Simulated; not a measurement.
A nudged elastic band was laid between two geometries of CH$_{3}$AlFO (7 atoms, charge -1, multiplicity 1).

All numbers below come from an electronic-structure code, RKS revPBE/def2-SVP.

```json
{
  "movable images": "7",
  "climbing image": "yes",
  "spring": "5.0 eV/Å²",
  "optimiser": "quadratic models (default)",
  "start path": "IDPP",
  "force threshold": "0.05 eV/Å",
  "iteration limit": "60",
  "end points": "relaxed"
}
```

First end point:

```xyz
7
Properties=species:S:1:pos:R:3
C -0.268 0.832 -0.246
Al 0.404 -0.987 0.363
O 1.658 -1.339 1.394
F -0.619 -2.145 -0.430
H -1.144 0.778 -0.932
H -0.564 1.462 0.625
H 0.534 1.398 -0.774
```

Last end point:

```xyz
7
Properties=species:S:1:pos:R:3
C -0.310 0.825 -0.208
Al 0.476 -0.957 0.358
O 1.650 -1.300 1.481
F -0.371 -2.115 -0.623
H 0.124 1.691 0.339
H -0.155 1.007 -1.297
H -1.414 0.849 -0.049
```

Question: Which bonds break or form, and what moves?

Answer: No bond is made or broken. The dihedral H7–C1–Al2–F4 goes from -120 to 58°.

Question: Give the energies along the band, and the barrier.

Answer: The forces met the threshold. The highest image is number 0 of 0 to 8, 0.000 eV above the first end and 0.013 eV above the last; the last end lies 0.013 eV below the first. The highest image is an end point: on this band no image between the ends rises above it. Between wells the path still climbs a hump at image 5, 0.01 eV above the well before it. Limits of this set-up: an anion without diffuse functions, the dipole of an ion depends on the origin.

```tsv
image	path coordinate (Å)	energy (eV)	dihedral H7–C1–Al2–F4 (°)
0	0.00	0.000	-120
1	0.54	-0.005	-96
2	1.07	-0.012	-73
3	1.61	-0.013	-50
4	2.14	-0.006	-28
5	2.68	0.000	-6
6	3.20	-0.002	15
7	3.73	-0.009	36
8	4.25	-0.013	58
```

The band took 6 iterations and of the order of 90 core-seconds.

Run time: 85 s on 1 CPU thread of a shared host.
